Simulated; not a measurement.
A set of 12 reactions (redistribution), with CCSD(T)/CBS values in kJ/mol:

| reaction | ΔE |
| --- | --- |
| `C#[C][In]([CH3])[C]#C` + `CC[SiH3]` → `C#[C][In]([CH3])[CH3]` + `C#CC[SiH3]` | 19.9 |
| `F[SiH2]C[SiH](F)F` + `BC[SiH3]` → `BC[SiH2]F` + `F[SiH](F)C[SiH3]` | 2.2 |
| `F[Si](Cl)(Cl)[SiH2]Cl` + `C=C[SiH2]O[SiH3]` → `F[Si](Cl)(Cl)O[SiH3]` + `C=C[SiH2][SiH2]Cl` | -28.6 |
| `C[Se][SiH2]F` + `[CH3][SnH2][GaH2]` → `[CH3][SnH2][SiH2]F` + `C[Se][GaH2]` | -20.2 |
| `C[O][Sn]([Cl])([Cl])[Cl]` + `C=C[SiH2]S` → `C[O][SnH]([Cl])[Cl]` + `C=C(Cl)[SiH2]S` | 133.0 |
| `C#[C][In]([CH3])[C]#C` + `CC[SiH2]I` → `C#[C][In]([CH3])[I]` + `C#C[SiH2]CC` | -74.9 |
| `C[Se][Se]C` + `N#[C][In]([F])[F]` → `C[Se][In]([F])[F]` + `C[Se]C#N` | -44.9 |
| `C[Se][Se]C` + `[AlH2][BH][GeH3]` → `C[Se][AlH2]` + `C[Se][BH][GeH3]` | -232.7 |
| `C[Se][SiH2]F` + `B[Se]C` → `C[Se][SiH2][Se]C` + `BF` | 17.4 |
| `CCBCF` + `OB([SiH3])N[SiH3]` → `CCBN[SiH3]` + `OB([SiH3])CF` | -11.9 |
| `FC(S)NP` + `B[SiH2]OC` → `CO[SiH2]P` + `BNC(F)S` | -200.3 |
| `[BH2][Al]([CH3])[SiH2]F` + `COB(O)Cl` → `BB(Cl)OC` + `[CH3][Al]([OH])[SiH2]F` | -31.5 |

Isolated molecules relaxed with PBE0-D4/def2-TZVP; ΔE leaves out vibrations. CCSD(T)/CBS adds triple-zeta CCSD(T) − MP2 to the extrapolated MP2 energy (def2 sets, frozen cores). This one scheme is used for every species. DFT in def2-TZVPP. B3LYP here is the variant with VWN-RPA as its local correlation; programs differ in this. Elements past krypton have def2 core potentials. For Ga, Ge, I, In, Se, Sn outer-core shells are correlated without core-valence functions, which leaves a few kJ/mol of doubt a bond. Scalar relativity is left out up to krypton. Each species was taken in one conformer, which may not be the lowest.

Problem. Give the mean, mean absolute and largest difference (level minus CCSD(T)/CBS, kJ/mol) for: r2SCAN-D4, PBE0-D4, B3LYP-D4, ωB97X-V, B2PLYP, r2SCAN, PBE0, B3LYP, MP2/def2-TZVPP, SCS-MP2/def2-TZVPP, CCSD(T)/def2-TZVPP, SCS-MP2/def2-QZVPP, HF/CBS(def2), MP2/CBS(def2). (An estimate is asked.)

Solution. The calculation gave: 
```tsv
level	mean	mean absolute	largest
r2SCAN-D4	-2.1	3.8	-8.2
PBE0-D4	-1.4	4.6	-9.1
B3LYP-D4	-0.8	4.7	15.0
ωB97X-V	1.4	3.3	11.4
B2PLYP	-0.4	2.2	5.8
r2SCAN	-1.9	3.9	-8.5
PBE0	-0.8	4.0	10.1
B3LYP	0.2	4.8	17.7
MP2/def2-TZVPP	-2.0	3.0	-12.9
SCS-MP2/def2-TZVPP	0.5	2.0	4.0
CCSD(T)/def2-TZVPP	0.5	2.3	5.6
SCS-MP2/def2-QZVPP	0.5	1.5	-4.5
HF/CBS(def2)	6.4	8.5	23.2
MP2/CBS(def2)	-2.4	3.7	-11.6
```

The largest T1 diagnostic in the set is 0.017, for `N#[C][In]([F])[F]` (customary mark 0.02).

CCSD(T)/CBS is a level of theory with its own doubt, and the functionals carry their triple-zeta basis error, so these figures describe this set and don't rank the functionals.

Wall times of runs on species here (4 to 15 atoms): PBE0-D4/def2-TZVPP single point (45 runs), 0.3 to 6.5 s each on 2 to 4 threads, plus one NVIDIA H100 GPU for one of the runs; wB97X-V/def2-TZVPP single point (45 runs), 0.95 to 15 s each on 2 to 4 threads, plus one NVIDIA H100 GPU for one of the runs; MP2/def2-QZVPP single point (41 runs), 9 to 43 s each on 2 to 4 threads, plus one NVIDIA H100 GPU for one of the runs; CCSD(T)/def2-TZVPP single point (45 runs), 0.8 s to 11 min each on 2 to 4 threads, plus one NVIDIA H100 GPU for 4 of the runs. They ran on various AMD EPYC, Arm Neoverse and Intel Xeon processors (where recorded). Some hosts and some GPUs were shared, and the program was a development build.
